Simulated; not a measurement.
Cu(NCMe)F (C2H3CuFN). Total charge 0; singlet. Geometry relaxed at PBE-D4/def2-SVP.

Cartesian coordinates in Å:
```
Cu -0.976 1.536 -2.031
N -0.338 0.529 -0.699
C 0.083 -0.132 0.176
C 0.603 -0.949 1.255
H 1.490 -0.467 1.714
H 0.903 -1.948 0.877
H -0.167 -1.088 2.042
F -1.599 2.519 -3.334
```

Estimate the harmonic wavenumbers at RKS PBE-D4/def2-SVP (unscaled). Is this a minimum?

75, 75, 208, 208, 363, 389, 389, 656, 983, 983, 989, 1331, 1380, 1380, 2288, 2973, 3067, 3067 cm⁻¹. Yes, no mode is imaginary beyond noise. Zero-point energy 124.4 kJ/mol. Run time 26 s (4 threads of Arm Neoverse V2 on a shared host).
